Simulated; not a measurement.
`C=C[Si](O)(O)[SiH3]` + `NB[SeH]` → `NB[Se][SiH3]` + `C=C[SiH](O)O`  (cleavage of the Si–Si bond)

Calculated with an electronic-structure code (gas phase, PBE0-D4/def2-TZVP geometries, no zero-point term in ΔE). CCSD(T)/CBS adds triple-zeta CCSD(T) − MP2 to the extrapolated MP2 energy (def2 sets, frozen cores). Functionals use def2-TZVPP. For Se outer-core shells are correlated without core-valence functions, which leaves a few kJ/mol of doubt a bond. Scalar relativity is left out up to krypton. One conformer a species, not always the lowest.

```
        level  ΔE (kcal/mol)
       PBE-D4          -12.8
MP2/CBS(def2)          -18.8
```

Problem. What does CCSD(T)/CBS give? (Estimate.)

Solution. The calculation gave: -16.5 kcal/mol. The listed levels differ from it by 3.7, -2.3 kcal/mol.

Largest T1 diagnostic among the species: 0.013.

From PBE to PBE0 (25 % exact exchange), in def2-TZVPP and without D4, ΔE moves by −1.4 kcal/mol.

CCSD(T)/CBS has its own doubt, a few kJ/mol and more with outer-core shells, so smaller differences from it don't rank the levels.

Wall times of runs on species here: PBE0-D4/def2-TZVP vibrational analysis (2 runs), 86 s to 2.1 min each. They ran on 2 to 4 threads of Arm Neoverse V1 or Arm Neoverse V2. Shared hosts; development build.
